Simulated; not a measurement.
Total energies of C₂H₆SSi (`C=C([SiH3])S`).

Cartesian coordinates in Å:
```
C -0.9471 -1.0388 0.2566
C -0.3761 0.1412 0.0087
Si 1.4859 0.2675 -0.1718
S -1.2409 1.6534 -0.1737
H -0.3441 -1.9342 0.3564
H -2.0215 -1.1581 0.3682
H 2.0405 1.1966 0.8462
H 1.8390 0.7852 -1.5189
H 2.0505 -1.0920 0.0164
H -2.4863 1.1791 0.0118
```

The species carries charge 0 and has multiplicity 1. The geometry is a stationary point of PBE0-D4/def2-TZVP. It is one conformer, not always the lowest. Basis def2-TZVPP.

RPA on PBE orbitals: Hartree–Fock energy of these orbitals -765.66360 Eh, correlation -1.10385 Eh (frozen core).

```csv
functional,energy without D4 (Eh),D4 term (kJ/mol)
PBE,-767.09041,-23.0
revPBE,-767.36947,-68.5
BLYP,-767.47728,-50.7
r2SCAN,-767.42119,-5.5
B97M-V,-767.35315,–
PBE0,-767.16313,-19.4
B3LYP,-767.57192,-37.3
r2SCANh,-767.41405,-5.9
r2SCAN0,-767.40434,-6.5
HSE06 (plane-wave form),-767.14413,-18.1
BHLYP,-767.47219,-29.2
CAM-B3LYP,-767.49351,-19.8
ωB97M-V,-767.43454,–
PBE-QIDH,-766.97996,–
```

(1) Give the same for LDA (SPW92), LC-ωPBE, ωB97X-V, B2PLYP. (Best estimate.)

B3LYP takes the VWN-RPA correlation (the form of Gaussian; ORCA's B3LYP/G). HSE06 is the plane-wave form, built on full-range PBE exchange. The double hybrids freeze the cores in their second-order part.

## Answers

(1) The calculation gave: 
| functional | energy without D4 (Eh) | D4 term (kJ/mol) |
| --- | --- | --- |
| LDA (SPW92) | -764.23123 | – |
| LC-ωPBE | -767.26302 | – |
| ωB97X-V | -767.39598 | – |
| B2PLYP | -767.20209 | – |

LC-ωPBE has ω = 0.4 bohr⁻¹.

Wall times of runs on this molecule (10 atoms): LC-wPBE/def2-TZVPP single point, 3.6 s; PBE0-D4/def2-TZVPP single point, 4.2 s; wB97X-V/def2-TZVPP single point, 11 s; wB97M-V/def2-TZVPP single point, 17 s; PBE0-D4/def2-TZVP relaxation, 29 s; PBE0-D4/def2-TZVP vibrational analysis, 2.9 min. They ran on 2 threads of Arm Neoverse V2. The hosts were shared with other jobs. The program was a development build.
